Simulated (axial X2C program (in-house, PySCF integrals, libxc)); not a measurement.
Levels of ThC⁺ by electron attachment to ThC²⁺ (EOM-EA-CCSD)

Computed with an axial X2C code built on PySCF integrals: two-component X2C with atomic mean-field Coulomb and Gaunt terms, Gaussian nuclei, basis Th dyall-cv3z, C dyall-av3z with contracted cores.

R = 1.891 Å (near the PBE0 minimum at charge 1 of the determinant lowest at the starting distance; the state shown can have its own minimum elsewhere).

Levels of ThC⁺ obtained by attaching an electron to ThC²⁺:

| Ω | binding energy (eV) | above lowest (cm⁻¹) | attached spinor | one-particle weight |
| --- | --- | --- | --- | --- |
| 1/2 | 12.575 | 0 | 38% C pσ, 26% Th dσ, 9% Th pσ | 0.92 |
| 1/2 | 11.602 | 7851 | 56% Th sσ, 15% C pσ, 12% Th pσ | 0.97 |
| 3/2 | 11.189 | 11176 | 87% Th dδ | 0.96 |
| 5/2 | 10.857 | 13861 | 89% Th dδ | 0.96 |
| 1/2 | 10.434 | 17270 | 33% Th fπ, 31% Th dπ, 17% Th fσ | 0.95 |
| 3/2 | 10.103 | 19941 | 53% Th fπ, 37% Th dπ | 0.94 |
| 1/2 | 9.702 | 23173 | 54% Th fσ, 13% Th dσ, 13% Th fπ | 0.93 |
| 5/2 | 8.926 | 29433 | 83% Th fφ, 14% Th fδ | 0.93 |

Task: Take the first Ω = 1/2 and Ω = 3/2 rows of π character: how far apart are they, and which lies lower?

Result: E(3/2) − E(1/2) = 19941 − 17270 = 2671 cm⁻¹ at EOM-EA-CCSD: regular, Ω = 1/2 lower. Splittings at this level can be off by ten to twenty per cent.

This point took 24 s on 1 thread of Arm Neoverse V1 (shared host).

Reference electrons by ω block (each with its −ω partner): 1/2: 27, 3/2: 14, 5/2: 5, 7/2: 1. 14 electrons of ThC²⁺ correlated (inner shells frozen), 92 natural virtual spinors (a truncated set); levels can be off by some tenths of an eV. Roots sought by Ω: (1/2: 5, 3/2: 4, 5/2: 2, 7/2: 1); rows need 60 % one-particle weight and stop where some Ω has no more roots. Missing are any skipped roots, higher Ω and states of a further excitation; these come out far too high here and may in truth be low or lowest. T1 of the reference 0.019 (Lee–Taylor). The reference was not checked to be the lowest state of its species. Number of frozen shells: Th 5 s, 4 p, 3 d, 1 f; C 1 s.
